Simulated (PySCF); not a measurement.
ClSi, charge +1, singlet, at a GFN2-xTB geometry (a state made from the parent by changing its charge); PySCF with DF-CAMB3LYP/cc-pVTZ.

Input for PySCF:
```python
from pyscf import gto, scf, dft

mol = gto.Mole()
mol.atom = '''
    Si   -0.00000000   -0.00000000   -1.05277662
    Cl    0.00000000    0.00000000    0.86699251
'''
mol.basis = 'cc-pvtz'
mol.charge = 1
mol.verbose = 4
mol.build()

mf = dft.RKS(mol)
mf.xc = 'camb3lyp'
mf = mf.density_fit(auxbasis='def2-universal-jkfit')
mf.kernel()
```

Output, abridged:

```
PySCF version 2.14.0

[INPUT] verbose = 4
[INPUT] num. atoms = 2
[INPUT] num. electrons = 30
[INPUT] charge = 1
[INPUT] spin (= nelec alpha-beta = 2S) = 0
[INPUT] symmetry False subgroup None
[INPUT] Mole.unit = angstrom
[INPUT] Symbol           X                Y                Z      unit          X                Y                Z       unit  Magmom
[INPUT]  1 Si     0.000000000000   0.000000000000  -1.052776620000 AA    0.000000000000   0.000000000000  -1.989459482145 Bohr   0.0
[INPUT]  2 Cl     0.000000000000   0.000000000000   0.866992510000 AA    0.000000000000   0.000000000000   1.638378395949 Bohr   0.0

nuclear repulsion = 65.6038136205263
number of shells = 18
number of NR pGTOs = 118
number of NR cGTOs = 68
basis = cc-pvtz
ecp = {}

******** <class 'pyscf.df.df_jk.DFRKS'> ********
method = DFRKS
initial guess = minao
damping factor = 0
level_shift factor = 0
DIIS = <class 'pyscf.scf.diis.CDIIS'>
diis_start_cycle = 1
diis_space = 8
diis_damp = 0
SCF conv_tol = 1e-09
SCF conv_tol_grad = None
SCF max_cycles = 50
direct_scf = False
XC library pyscf.dft.libxc version 7.1.2
    S. Lehtola, C. Steigemann, M. J. T. Oliveira, and M. A. L. Marques,  SoftwareX 7, 1–5 (2018)
XC functionals = camb3lyp
    T. Yanai, D. P. Tew, and N. C. Handy,  Chem. Phys. Lett. 393, 51 (2004)
radial grids:
    Treutler-Ahlrichs [JCP 102, 346 (1995); DOI:10.1063/1.469408] (M4) radial grids

becke partition: Becke, JCP 88, 2547 (1988); DOI:10.1063/1.454033
pruning grids: <function nwchem_prune>
grids dens level: 3
symmetrized grids: False
atomic radii adjust function: <function treutler_atomic_radii_adjust>
small_rho_cutoff = 0
Set gradient conv threshold to 3.16228e-05
Initial guess from minao.
tot grids = 38064
******** <class 'pyscf.df.df.DF'> ********
auxbasis = def2-universal-jkfit
Create RSH-DF object <pyscf.df.df.DF object> for omega=0.33
******** <class 'pyscf.df.df.DF'> ********
auxbasis = auxmol.basis = def2-universal-jkfit
init E= -749.839568060748
  HOMO = -0.328481455734152  LUMO = -0.0899344369250956  gap/eV = 6.49120
cycle= 1 E= -749.392085891854  delta_E= 0.447  |g|= 0.348  |ddm|= 1.16
  HOMO = -0.668468843711841  LUMO = -0.360736442417477  gap/eV = 8.37383
cycle= 2 E= -749.398162332071  delta_E= -0.00608  |g|= 0.385  |ddm|= 0.708
  HOMO = -0.656146421288567  LUMO = -0.320367451089804  gap/eV = 9.13701
cycle= 3 E= -749.438905344966  delta_E= -0.0407  |g|= 0.046  |ddm|= 0.262
  HOMO = -0.643780847285543  LUMO = -0.308681451320815  gap/eV = 9.11852
cycle= 4 E= -749.439260310442  delta_E= -0.000355  |g|= 0.00826  |ddm|= 0.0347
  HOMO = -0.642774341984788  LUMO = -0.306911293699004  gap/eV = 9.13930
cycle= 5 E= -749.439276569736  delta_E= -1.63e-05  |g|= 0.00173  |ddm|= 0.00848
  HOMO = -0.642716231866439  LUMO = -0.306815993518995  gap/eV = 9.14031
cycle= 6 E= -749.439277430915  delta_E= -8.61e-07  |g|= 0.000495  |ddm|= 0.00234
  HOMO = -0.642800080838684  LUMO = -0.306904433259  gap/eV = 9.14019
cycle= 7 E= -749.439277512687  delta_E= -8.18e-08  |g|= 6.51e-05  |ddm|= 0.000466
  HOMO = -0.64281008739813  LUMO = -0.306915850580721  gap/eV = 9.14015
cycle= 8 E= -749.439277516241  delta_E= -3.55e-09  |g|= 1.74e-05  |ddm|= 0.000145
  HOMO = -0.642809731711354  LUMO = -0.306916355781273  gap/eV = 9.14012
cycle= 9 E= -749.439277516382  delta_E= -1.41e-10  |g|= 1.72e-06  |ddm|= 2.37e-05
  HOMO = -0.642809693139111  LUMO = -0.306916351070644  gap/eV = 9.14012
Extra cycle  E= -749.439277516383  delta_E= -1.02e-12  |g|= 9.97e-07  |ddm|= 2.76e-06
converged SCF energy = -749.439277516383
```
